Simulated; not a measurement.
## A geometry optimisation of C6H7NSe with r2SCAN-D4/def2-SVP

The starting geometry of this gas-phase singlet was optimised with GFN2-xTB; its bonds are those of `C=Cc1[se]ccc1N`.

```xyz
15

C    -2.4589    2.2866   -1.0621
C    -1.9997    1.0822   -0.7306
C    -0.7542    0.8273   -0.0644
C     1.5367    0.9051    1.1173
C     1.0306   -0.3399    0.9543
C    -0.2358   -0.4007    0.3023
N    -0.8460   -1.6033    0.0800
Se    0.4258    2.2182    0.4368
H    -1.8898    3.1768   -0.8356
H    -3.4005    2.4244   -1.5624
H    -2.5907    0.2055   -0.9704
H     2.4729    1.1558    1.5823
H     1.5379   -1.2306    1.2880
H    -0.4054   -2.4485    0.3856
H    -1.7380   -1.6542   -0.3708
```

Problem. Predict what it relaxes into with r2SCAN-D4/def2-SVP.

Solution. It keeps its bonds, and is `C=Cc1[se]ccc1N`.

The energy falls by 0.10 eV over 15 steps:

```json
{"step": "1", "E − E(last) (eV)": "0.101"}
{"step": "3", "E − E(last) (eV)": "0.035"}
{"step": "4", "E − E(last) (eV)": "0.035"}
{"step": "6", "E − E(last) (eV)": "0.032"}
{"step": "7", "E − E(last) (eV)": "0.029"}
{"step": "9", "E − E(last) (eV)": "0.006"}
{"step": "10", "E − E(last) (eV)": "0.005"}
{"step": "12", "E − E(last) (eV)": "0.000"}
{"step": "13", "E − E(last) (eV)": "0.000"}
{"step": "15", "E − E(last) (eV)": "0.000"}
```

Final geometry (Å):

```yaml
atoms:
  - { symbol: C, position_ang: [-2.5135, 2.2972, -1.0550] }
  - { symbol: C, position_ang: [-1.9490, 1.1005, -0.7890] }
  - { symbol: C, position_ang: [-0.7203, 0.8384, -0.0850] }
  - { symbol: C, position_ang: [1.5708, 0.8849, 1.1348] }
  - { symbol: C, position_ang: [1.0652, -0.3694, 0.9282] }
  - { symbol: C, position_ang: [-0.2034, -0.4129, 0.2579] }
  - { symbol: N, position_ang: [-0.8113, -1.6208, -0.0518] }
  - { symbol: Se, position_ang: [0.4536, 2.2108, 0.4702] }
  - { symbol: H, position_ang: [-2.0587, 3.2367, -0.7223] }
  - { symbol: H, position_ang: [-3.4460, 2.3673, -1.6193] }
  - { symbol: H, position_ang: [-2.4642, 0.2042, -1.1630] }
  - { symbol: H, position_ang: [2.5101, 1.1399, 1.6262] }
  - { symbol: H, position_ang: [1.5864, -1.2767, 1.2481] }
  - { symbol: H, position_ang: [-0.5148, -2.4026, 0.5214] }
  - { symbol: H, position_ang: [-1.8198, -1.5928, -0.1510] }
```

The end wasn't checked by frequencies. Run with an electronic-structure code, 53 s on 4 threads of Arm Neoverse V1, with other jobs on the host.
